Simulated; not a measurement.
Reactions of C4H6FN (`C=NC=CCF`).

Calculated with an electronic-structure code (gas phase, PBE0-D4/def2-TZVP geometries, no zero-point term in ΔE). CCSD(T)/CBS is the MP2 limit (def2-TZVPP, def2-QZVPP) plus CCSD(T) − MP2 in def2-TZVPP, frozen cores. This one scheme is used for every species, atoms too. Double bonds are as drawn, so ΔE can hold a change between cis and trans. Functionals use def2-TZVPP. No spin–orbit coupling; open shells (•) take unrestricted orbitals. Spin–orbit coupling would lower the free atoms: a little for C, F. For Br outer-core shells are correlated without core-valence functions, so the limit isn't a true one: a few kJ/mol of doubt a bond, and 10 to 20 or more in all where bonds break to atoms. Scalar relativity is left out up to krypton. Each species was taken in one conformer, which may not be the lowest.

```json
{"reaction": "`C=N/C=C/CF` → `C=CN=C` + `[CH]F`", "CCSD(T)/CBS(def2) (kJ/mol)": "?"}
{"reaction": "`C=N/C=C/CF` + `C[O][AlH2]` → `C[O][AlH][CH2]F` + `C=CN=C`", "CCSD(T)/CBS(def2) (kJ/mol)": "-2"}
{"reaction": "`C=N/C=C/CF` + H–F → `F/C=C\\CF` + `C=N`", "CCSD(T)/CBS(def2) (kJ/mol)": "53"}
{"reaction": "`C=N/C=C/CF` → 4 C• + F• + 6 H• + N•", "CCSD(T)/CBS(def2) (kJ/mol)": "4950"}
{"reaction": "`C=N/C=C/CF` → `C=C=C(F)CN`", "CCSD(T)/CBS(def2) (kJ/mol)": "63"}
{"reaction": "`C=N/C=C/CF` → `CNC#CCF`", "CCSD(T)/CBS(def2) (kJ/mol)": "?"}
{"reaction": "`C=N/C=C/CF` + H₂ → `C=CN=C` + fluoromethane", "CCSD(T)/CBS(def2) (kJ/mol)": "?"}
{"reaction": "`C=N/C=C/CF` + `NC[SiH3]` → `FCNC[SiH3]` + `C=CN=C`", "CCSD(T)/CBS(def2) (kJ/mol)": "-6"}
{"reaction": "`C=N/C=C/CF` → `CC1=C(F)NC1`", "CCSD(T)/CBS(def2) (kJ/mol)": "26"}
{"reaction": "`C=N/C=C/CF` + HBr → `FC/C=C/Br` + `C=N`", "CCSD(T)/CBS(def2) (kJ/mol)": "25"}
```

Question: Fill in the missing values. (Best estimate.)

Answer: The calculation gave: `C=N/C=C/CF` → `C=CN=C` + `[CH]F`: +375.9 kJ/mol; `C=N/C=C/CF` → `CNC#CCF`: +84.4 kJ/mol; `C=N/C=C/CF` + H₂ → `C=CN=C` + fluoromethane: -42.7 kJ/mol.

Largest T1 diagnostic: 0.018, for `[CH]F`.

Wall times of runs on species here (2 to 13 atoms): PBE0-D4/def2-TZVPP single point (17 runs), 0.05 to 4.3 s each; PBE0-D4/def2-TZVP relaxation (17 runs), 0.15 to 64 s each; PBE0-D4/def2-TZVP vibrational analysis (12 runs), 0.15 s to 6.8 min each; CCSD(T)/def2-TZVPP single point (17 runs), 0.1 s to 5.4 min each. They ran on 2 to 4 threads of various AMD EPYC and Arm Neoverse processors (where recorded). Some hosts were shared with other jobs. The program was a development build.
